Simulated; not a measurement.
`CB[Te][AlH2]` + CH₄ → `CB[Te]C` + `[AlH3]`  (formal exchange of groups at a Te–Al bond)

Calculated with an electronic-structure code (gas phase, PBE0-D4/def2-TZVP geometries, no zero-point term in ΔE). CCSD(T)/CBS adds triple-zeta CCSD(T) − MP2 to the extrapolated MP2 energy (def2 sets, frozen cores). This one scheme is used for every species. DFT in def2-TZVPP. B3LYP here is the variant with VWN-RPA as its local correlation; programs differ in this. Elements past krypton have def2 core potentials. For Te outer-core shells are correlated without core-valence functions, which leaves a few kJ/mol of doubt a bond. Each species was taken in one conformer, which may not be the lowest.

Is it downhill or uphill in electronic energy at CCSD(T)/CBS, and by how much? (Estimate.)

Computed: Uphill: ΔE = +151.5 kJ/mol.

What do these levels give: PBE-D4, r2SCAN-D4, B3LYP-D4, ωB97M-V, B3LYP, CCSD(T)/def2-TZVPP? (Best estimate.)

The program gave: PBE-D4 153.2, r2SCAN-D4 158.2, B3LYP-D4 150.9, ωB97M-V 151.7, B3LYP 151.2, CCSD(T)/def2-TZVPP 150.2 kJ/mol.

Largest T1 diagnostic among the species: 0.013.

From PBE to PBE0 (25 % exact exchange), in def2-TZVPP and without D4, ΔE moves by +5.2 kJ/mol. In def2-TZVPP, CCSD(T) changes the Hartree–Fock value by −9.4 kJ/mol (the triples alone add −0.8 kJ/mol) and MP2 changes it by −3.5 kJ/mol.

Wall-clock times of runs on species here (4 to 11 atoms): B97M-V/def2-TZVPP single point (3 runs), 1 to 10 s each; CCSD(T)/def2-TZVPP single point (4 runs), 0.55 s to 3 min each. They ran on 2 to 4 threads of Arm Neoverse V1 (where recorded). Some hosts were shared, so the times are rough. The program was a development build.
